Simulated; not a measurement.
Species: Pt+. Configuration: [Kr] 4d10 4f14 5s1.75 5p6 5d9 6s0.25 (fractional occupations, a model configuration). Calculated with a radial shooting solver on a logarithmic mesh with Libxc functionals: Dirac Kohn-Sham, revPBE, spin-unpolarised, spherical densities, finite nucleus; open shells are shared between the two j in proportion to 2j + 1; Fermi nuclear charge, rms radius 5.427 fm.

Normalised radial functions P(r) = r R(r) (large component), r in bohr:

| r | 5p3/2 | 5d3/2 |
|---|---|---|
| 0.003398 | 0.0127 | 0.0003 |
| 0.005318 | 0.0278 | 0.0009 |
| 0.008391 | 0.0588 | 0.0027 |
| 0.01324 | 0.1155 | 0.0082 |
| 0.02072 | 0.1984 | 0.0235 |
| 0.03269 | 0.2757 | 0.0631 |
| 0.05158 | 0.2335 | 0.1446 |
| 0.08074 | -0.0465 | 0.2495 |
| 0.1274 | -0.3823 | 0.2524 |
| 0.201 | -0.1324 | -0.0341 |
| 0.3146 | 0.5320 | -0.3922 |
| 0.4963 | 0.1931 | -0.1865 |
| 0.783 | -0.8936 | 0.5238 |
| 1.226 | -0.9854 | 0.8725 |
| 1.934 | -0.3644 | 0.6303 |
| 3.051 | -0.0466 | 0.2525 |
| 4.775 | -0.0015 | 0.0529 |
| 7.534 | 0.0000 | 0.0037 |

5p3/2: eigenvalue -61.358 eV, 3 radial nodes at r = 0.0764, 0.219, 0.538 bohr, <r> = 1.13 bohr, 90 % of the charge inside 1.65 bohr. 5d3/2: eigenvalue -15.885 eV, 2 radial nodes at r = 0.194, 0.565 bohr, <r> = 1.58 bohr, 90 % of the charge inside 2.47 bohr.

The run behind this took 0.22 s (wall time) on one thread (processor not recorded).
